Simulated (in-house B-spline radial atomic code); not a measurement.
Radial electron density of Md VI (Md5+), [Xe] 4f14 5d9 5f10 6s2 6p6 7p1. Computed with a radial B-spline atomic code at the basis-set limit: Dirac-Hartree-Fock, average of configuration, Fermi nucleus of rms radius 5.89206 fm.

Columns: r (bohr), 4πr²n(r) (electrons per bohr), bar.

```
0.000198    4.449 #
 0.00025    6.279 #
0.000315    8.723 ##
0.000398    12.03 ###
0.000502    16.39 ####
0.000633     22.1 #####
0.000799    29.55 #######
 0.00101    39.13 #########
 0.00127    50.85 ###########
  0.0016    65.24 ##############
 0.00202    82.34 ##################
 0.00255    101.6 ######################
 0.00322    121.8 ###########################
 0.00406    140.9 ###############################
 0.00513    156.5 ###################################
 0.00647    165.3 #####################################
 0.00816    165.4 #####################################
  0.0103    157.7 ###################################
   0.013    147.5 #################################
  0.0164    143.6 ################################
  0.0207    154.1 ##################################
  0.0261    177.1 #######################################
  0.0329    197.3 ############################################
  0.0415    196.1 ###########################################
  0.0524    174.6 #######################################
  0.0661    163.1 ####################################
  0.0834    182.1 ########################################
   0.105    198.7 ############################################
   0.133    170.3 ######################################
   0.167    132.7 #############################
   0.211    138.5 ###############################
   0.266    147.6 #################################
   0.336    106.6 ########################
   0.424    62.52 ##############
   0.535    52.83 ############
   0.675    47.55 ###########
   0.852    33.62 #######
    1.07    22.14 #####
    1.36       13 ###
    1.71    5.755 #
    2.16    1.777 
    2.72   0.7177 
    3.43   0.4133 
    4.33   0.1404 
    5.47  0.01963 
     6.9 0.0009511 
     8.7 1.253e-05 
      11 3.056e-08
```

On this grid the curve has 4 maxima, near 0.00816, 0.0329, 0.105, 0.266 bohr.

The 5f5/2 radial function P(r) = rR(r), positive near the nucleus, with its small component Q(r) (sign convention: Q ≈ (P' + κP/r)/2c):

| r (bohr) | P | Q |
| --- | --- | --- |
| 0.0164 | 0.00178 | 0.0022 |
| 0.0261 | 0.008229 | 0.006575 |
| 0.0415 | 0.03431 | 0.01703 |
| 0.0661 | 0.1214 | 0.03566 |
| 0.105 | 0.3271 | 0.05337 |
| 0.167 | 0.5833 | 0.04584 |
| 0.266 | 0.4677 | 0.005083 |
| 0.424 | -0.348 | -0.02755 |
| 0.675 | -1.104 | -0.02156 |
| 1.07 | -0.9334 | -0.005628 |
| 1.71 | -0.3546 | -3.845e-05 |
| 2.72 | -0.05351 | 0.0001715 |
| 4.33 | -0.00188 | 1.003e-05 |

The run behind this took 3.5 s of wall time on one thread (processor not recorded).
